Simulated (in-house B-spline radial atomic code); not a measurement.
## Rf⁶⁺: [Rn] 5f12

Method: Dirac-Kohn-Sham LDA exchange-only, spherical fractional occupations, Fermi nucleus of rms radius 5.95324 fm. Calculated with an all-electron radial atomic-structure program (B-spline basis).

Z_r = [3n² - l(l+1)]/(2<r>); Z_e = n√(-2ε); the last column is Slater's effective charge. Values are occupation-weighted means over j. An effective charge above Z reflects the relativistic contraction of the inner shells.

| shell | electrons | ε (eV) | <r> (bohr) | Z_r | Z_e | Slater |
| --- | --- | --- | --- | --- | --- | --- |
| 1s | 2 | -157090 | 0.01125 | 133.28 | 107.45 | 103.70 |
| 2s | 2 | -30884 | 0.04628 | 129.64 | 95.29 | 99.85 |
| 2p | 6 | -25194 | 0.04464 | 112.01 | 86.06 | 99.85 |
| 3s | 2 | -8148.6 | 0.1215 | 111.13 | 73.42 | 92.75 |
| 3p | 6 | -6581.8 | 0.1273 | 98.17 | 65.98 | 92.75 |
| 3d | 10 | -5146.2 | 0.1187 | 88.45 | 58.34 | 82.85 |
| 4s | 2 | -2277.1 | 0.2614 | 91.81 | 51.75 | 76.25 |
| 4p | 6 | -1759 | 0.2845 | 80.85 | 45.48 | 76.25 |
| 4d | 10 | -1231.9 | 0.2972 | 70.65 | 38.06 | 64.85 |
| 4f | 14 | -762.99 | 0.2857 | 63.01 | 29.95 | 53.45 |
| 5s | 2 | -600.1 | 0.5252 | 71.40 | 33.21 | 46.35 |
| 5p | 6 | -428.1 | 0.5931 | 61.54 | 28.05 | 46.35 |
| 5d | 10 | -246.92 | 0.6855 | 50.33 | 21.30 | 32.85 |
| 6s | 2 | -150.33 | 1.112 | 48.56 | 19.94 | 16.05 |
| 6p | 6 | -105.83 | 1.341 | 39.51 | 16.73 | 16.05 |
| 5f | 12 | -93.227 | 0.8894 | 35.42 | 13.09 | 22.15 |

The least bound orbital is 5f7/2 at -91.82 eV, while the most diffuse is 6p3/2 (<r> = 1.411 bohr against 0.8984 bohr): energy order and size order differ.

Spin-orbit splittings of the orbital energies (j = l + 1/2 above j = l - 1/2 when positive): 2p 7184 eV, 3p 1707 eV, 3d 317.3 eV, 4p 471.8 eV, 4d 81.65 eV, 4f 23.21 eV, 5p 127.7 eV, 5d 18.8 eV, 6p 24.01 eV, 5f 3.287 eV.

For the 1s electron the small component carries 17.1 % of the norm, the zero-frequency Breit interaction raises the level by 793.7 eV, self-energy by 589.6 eV, and vacuum polarisation lowers it by 179.5 eV.

The density falls to 0.001 bohr⁻³ at 2.855 bohr; Σ<r²> = 37.731 bohr² gives, by the non-relativistic formula and without the paramagnetism of open shells, a Langevin diamagnetic susceptibility of -29.88×10⁻⁶ cm³/mol.

Cost: the run behind this needed 2.2 s (wall time) on one thread (processor not recorded).
